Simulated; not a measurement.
C2H4Si2, SMILES `[SiH2]=[Si]1C=C1` (charge 0, multiplicity 1).

Z-matrix (Å, degrees):
```
Si
C 1 1.7970
C 2 1.3452 1 68.02
H 3 1.0820 2 134.77 1 179.50
H 2 1.0820 3 134.78 4 0.00
Si 1 2.2779 2 149.22 5 46.61
H 6 1.5051 1 95.53 2 -82.08
H 6 1.5052 7 101.31 1 96.73
```
Charge 0, spin multiplicity 1.

Frozen-core energies in 6-31g from the program at a geometry from B3LYP-D3(BJ)/def2-TZVP; the HF reference has <S^2> = 0.00 and the T1 diagnostic is 0.024.

| level | energy (Ha) |
|---|---|
| HF | -655.65102 |
| MP2 | -655.92754 |
| CCSD | -655.96728 |
| CCSD(T) | -655.97980 |

Estimate the energies of CCSDT and CCSDT(Q), and give each level's difference from CCSDT(Q).


```tsv
level	energy (Ha)	difference from CCSDT(Q) (mHa)
MP2	-655.92754	54.59
CCSD	-655.96728	14.84
CCSD(T)	-655.97980	2.32
CCSDT	-655.98088	1.24
CCSDT(Q)	-655.98212	0.00
```
